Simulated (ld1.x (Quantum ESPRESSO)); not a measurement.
**LDA (PZ) PAW dataset for Ir (Z = 77), scalar-relativistic all-electron reference.**

Ir (Z = 77), PAW, made with ld1.x (Quantum ESPRESSO) 7.5 (LDA (PZ), scalar-relativistic). Core [Kr] 4d10 4f14, reference 5s2 5p6 5d7 6s2 6p0. Waves: 5s (bound): rcut 1.45, rcutus 1.70 bohr; 6s (bound): rcut 1.45, rcutus 1.70 bohr; 5p (bound): rcut 1.80, rcutus 2.05 bohr; 6p (bound, empty): rcut 1.80, rcutus 2.05 bohr; 5d (bound): rcut 1.60, rcutus 2.15 bohr; 5d channel at -0.25 Ry: rcut 1.60, rcutus 2.15 bohr. Local part: all-electron potential smoothed inside 1.60 bohr (lloc = -2). Core correction: a·sin(br)/r model core, default radius (ld1.x builds one for every PAW set, though the input has nlcc=.false.). Augmentation charge: BESSEL, radius 1.20 bohr.

**Question.** Does this generation succeed?

**Answer.** No. ld1.x (Quantum ESPRESSO) 7.5 stopped with "compute_chi: n is too large": near the origin the numerical χ = (ε − T − V_loc)φ did not join its small-r series within 0.05 bohr.

Timing: the calculation behind this lasted 0.64 s of wall time on one thread (processor not recorded).
